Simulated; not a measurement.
Reactions of CH7NSiTe (`C[Te][SiH2]N`).

Gas-phase electronic energies from the program, PBE0-D4/def2-TZVP geometries. CBS: MP2 limit from def2 TZ/QZ plus the TZ coupled-cluster correction, frozen cores. This one scheme is used for every species. Functionals use def2-TZVPP. B3LYP here is the variant with VWN-RPA as its local correlation; programs differ in this. Triplets are unrestricted, without spin–orbit coupling. def2 core potentials past Kr. For Ge, Te outer-core shells are correlated without core-valence functions, which leaves a few kJ/mol of doubt a bond. Scalar relativity is left out up to krypton. One conformer a species, not always the lowest.

| reaction | B3LYP-D4 (kJ/mol) | PBE-D4 (kJ/mol) | PBE0-D4 (kJ/mol) | HF/CBS(def2) (kJ/mol) | CCSD(T)/CBS(def2) (kJ/mol) |
| --- | --- | --- | --- | --- | --- |
| `C[Te][SiH2]N` → `[CH2]` (triplet) + `N[SiH2][TeH]` | 432 | 444 | 434 | 284 | 442 |
| `C[Te][SiH2]N` + `S[SiH2][GeH3]` → `CS[SiH2][GeH3]` + `N[SiH2][TeH]` | 13 | 11 | 11 | 12 | 18 |
| `C[Te][SiH2]N` + BH₃ → `B[Te][SiH2]N` + CH₄ | -124 | -138 | -132 | -106 | -123 |
| `C[Te][SiH2]N` + `N[SiH2]F` → `C[Te][SiH](N)F` + `N[SiH3]` | 13 | 13 | 13 | 15 | 14 |
| `C[Te][SiH2]N` + `N[SiH](F)[Si](N)(Cl)Cl` → `C[Te][SiH](N)F` + `N[SiH2][Si](N)(Cl)Cl` | 9 | 9 | 8 | 8 | 8 |
| `C[Te][SiH2]N` + `C#C` → `C#C[SiH2][Te]C` + NH₃ | 11 | 5 | 8 | 19 | 11 |
| `C[Te][SiH2]N` + H₂O → `C[Te][SiH2]O` + NH₃ | -36 | -33 | -32 | -43 | -34 |
| `C[Te][SiH2]N` + `CCCCF` → `C[SiH2][Te]C` + `NCCCF` | 85 | 78 | 81 | 88 | 86 |
| `C[Te][SiH2]N` + SiH₄ → `C[Te][SiH2][SiH3]` + NH₃ | 43 | 26 | 31 | 64 | 42 |
| `C[Te][SiH2]N` + `CS[SiH2][SiH3]` → `C[Te][SiH2][SiH3]` + `CS[SiH2]N` | -11 | -11 | -11 | -9 | -12 |

Largest T1 diagnostic: 0.014, for `B[Te][SiH2]N`.

Wall-clock times of runs on species here (3 to 14 atoms): PBE-D4/def2-TZVPP single point (25 runs), 0.25 to 9.5 s each on 2 to 4 threads, plus one NVIDIA H100 GPU for 2 of the runs; PBE0-D4/def2-TZVP vibrational analysis (18 runs), 0.8 s to 4.4 min each on 2 to 4 threads. They ran on various AMD EPYC, Arm Neoverse and Intel Xeon processors (where recorded). Some hosts and some GPUs were shared with other jobs. The program was a development build.
